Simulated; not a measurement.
Results of a calculation; reference values are marked as such.
Pt2+, configuration [Kr] 4d10 4f14 5s1 5p6 5d9 (not the ground configuration).

Level of theory: scalar-relativistic Kohn-Sham, BLYP, spin-unpolarised, spherical densities, point nucleus (a radial shooting solver on a logarithmic mesh with Libxc functionals).

Energy parts (hartree):
total: -18409.8578
kinetic: 20537.7661
electron-nucleus: -45685.3327
Hartree: 7092.0049
exchange-correlation: -354.2961

Orbitals (lengths in bohr, moments of r in powers of bohr; <r^-3> diverges for s and p1/2):
orbital	occ.	eigenvalue (hartree)	<r^-3>	<r^4>
1s	2	-2883.842	-	4.512e-07
2s	2	-507.3803	-	0.00006650
2p	6	-439.7970	24250	0.00005363
3s	2	-119.8832	-	0.002413
3p	6	-100.2073	5520	0.002641
3d	10	-78.88545	690.4	0.002031
4s	2	-26.48289	-	0.05458
4p	6	-20.03125	1319	0.07293
4d	10	-12.20072	143.7	0.1019
4f	14	-3.49599	27.25	0.2151
5s	1	-4.61222	-	1.462
5p	6	-2.90265	223.0	2.724
5d	9	-0.99247	13.75	13.17

The highest occupied level is 5d at -27.007 eV. The density falls to 0.001 e/bohr^3 at r = 3.55 bohr. Summed over all electrons, <r^2> = 43.09 bohr^2, which gives a Langevin (diamagnetic) susceptibility term of -34.1 x 10^-6 cm^3/mol.

The run behind this took 0.18 s of wall time on one thread (processor not recorded).
